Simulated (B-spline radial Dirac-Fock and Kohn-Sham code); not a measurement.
**Magnetic form factor of the 4f shell of Ac⁴²⁺**

System: the Ac⁴²⁺ ion in the configuration [Kr] 4d10 4f1.

Input file task.json (cfg lists n, l and occupation; rrms is the nuclear radius in fm):

```json
{"items": [{
  "Z": 89,
  "q": 42,
  "cfg": [[1, 0, 2], [2, 0, 2], [2, 1, 6], [3, 0, 2], [3, 1, 6], [3, 2, 10], [4, 0, 2], [4, 1, 6], [4, 2, 10], [4, 3, 1]],
  "A": 227,
  "rrms": 5.6697,
  "do": ["scatter"],
  "s": [0.0, 0.05, 0.1, 0.15, 0.2, 0.25, 0.3, 0.35, 0.4, 0.45, 0.5, 0.6, 0.7, 0.8, 0.9, 1.0, 1.1, 1.2, 1.4, 1.6, 1.8, 2.0, 2.5, 3.0, 3.5, 4.0, 5.0, 6.0],
  "pz": [0, 0.1, 0.2, 0.3, 0.4, 0.5, 0.6, 0.8, 1.0, 1.2, 1.4, 1.6, 1.8, 2.0, 2.5, 3.0, 4.0, 5.0, 7.0, 10.0, 15.0, 20.0, 30.0, 40.0, 60.0, 100.0],
  "hv_scatter": [1000, 2000, 8047.8, 17479.3, 20000, 30000, 500000, 1000000]
}]}
```

Command: `python xray_run.py task.json out`

Model: Dirac-Fock orbitals of the configuration average with a finite nucleus. Program: an atomic code on a B-spline grid. ⟨j_K⟩ is the integral of the 4f radial density with the spherical Bessel function j_K(4πsr), s = sin θ/λ.

Hund's rules give S = 1/2, L = 3, J = 5/2 for 4f1, so g = 0.857, and the dipole approximation is F = ⟨j0⟩ + C₂⟨j2⟩ with C₂ = (2 − g)/g = 1.333.

```csv
s (Å⁻¹),⟨j0⟩,⟨j2⟩,⟨j4⟩,⟨j6⟩,F (dipole)
0,1.0000,0.0000,0.0000,0.0000,1.0000
0.05,0.9979,0.0008,0.0000,0.0000,0.9990
0.1,0.9918,0.0033,0.0000,0.0000,0.9962
0.15,0.9816,0.0073,0.0000,0.0000,0.9914
0.2,0.9675,0.0129,0.0001,0.0000,0.9847
0.25,0.9497,0.0199,0.0002,0.0000,0.9762
0.3,0.9283,0.0283,0.0003,0.0000,0.9659
0.35,0.9036,0.0378,0.0006,0.0000,0.9539
0.4,0.8758,0.0483,0.0010,0.0000,0.9403
0.45,0.8454,0.0598,0.0015,0.0000,0.9251
0.5,0.8125,0.0719,0.0023,0.0000,0.9084
0.6,0.7409,0.0975,0.0044,0.0001,0.8708
0.7,0.6637,0.1236,0.0077,0.0003,0.8286
0.8,0.5838,0.1490,0.0122,0.0006,0.7825
0.9,0.5037,0.1723,0.0179,0.0012,0.7335
1,0.4258,0.1926,0.0249,0.0020,0.6826
1.1,0.3519,0.2090,0.0331,0.0032,0.6306
1.2,0.2834,0.2212,0.0421,0.0048,0.5784
1.4,0.1668,0.2324,0.0616,0.0095,0.4766
1.6,0.0793,0.2273,0.0809,0.0163,0.3823
```

Radial moments of the shell: ⟨r²⟩ = 0.1120, ⟨r⁴⟩ = 0.01980, ⟨r⁶⟩ = 0.005089 in powers of bohr.

Values without a named source are computed, but for edge energies of neutral atoms, which are taken from tables.
